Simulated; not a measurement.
Calculated with an electronic-structure code (gas phase, PBE0-D4/def2-TZVP geometries, no zero-point term in ΔE). CCSD(T)/CBS is the MP2 limit (def2-TZVPP, def2-QZVPP) plus CCSD(T) − MP2 in def2-TZVPP, frozen cores. This one scheme is used for every species. Functionals use def2-TZVPP. B3LYP here is the variant with VWN-RPA as its local correlation; programs differ in this. HSE06 is defined as in plane-wave codes. Elements past krypton have def2 core potentials. For In outer-core shells are correlated without core-valence functions, which leaves a few kJ/mol of doubt a bond. One conformer a species, not always the lowest.

`C[O][In]([NH2])[SH]` + H₂S → `C[O][In]([SH])[SH]` + NH₃  (ligand exchange at the In–N bond)

(1) Is it downhill or uphill in electronic energy at CCSD(T)/CBS, and by how much? (An estimate is asked.)

(2) What do these levels give: LDA (SPW92), r2SCANh-D4, PBE, B3LYP, HSE06, MP2/def2-TZVPP? (Best estimate.)

Largest T1 diagnostic among the species: 0.015.

## Answers

(1) The calculation gave: Downhill: ΔE = -0.85 eV.

(2) The calculation gave: LDA (SPW92) -0.86, r2SCANh-D4 -0.92, PBE -0.89, B3LYP -0.87, HSE06 -0.92, MP2/def2-TZVPP -0.87 eV.

Leaving LDA and LC-ωPBE aside and taking each functional with its dispersion term where it has one, the values, not all of them listed here, spread over 0.10 eV, from r2SCAN0-D4 to CAM-B3LYP-D4. From BLYP to BHLYP (50 % exact exchange), in def2-TZVPP and without D4, ΔE moves by −0.05 eV.

Wall-clock times of runs on species here (3 to 11 atoms): PBE0-D4/def2-TZVPP single point (4 runs), 0.25 to 8.5 s each; CCSD(T)/def2-TZVPP single point (4 runs), 0.3 s to 6.9 min each. They ran on 2 to 4 threads of AMD EPYC 7R13 or Arm Neoverse V1 (where recorded). Some hosts were shared, and the program was a development build.
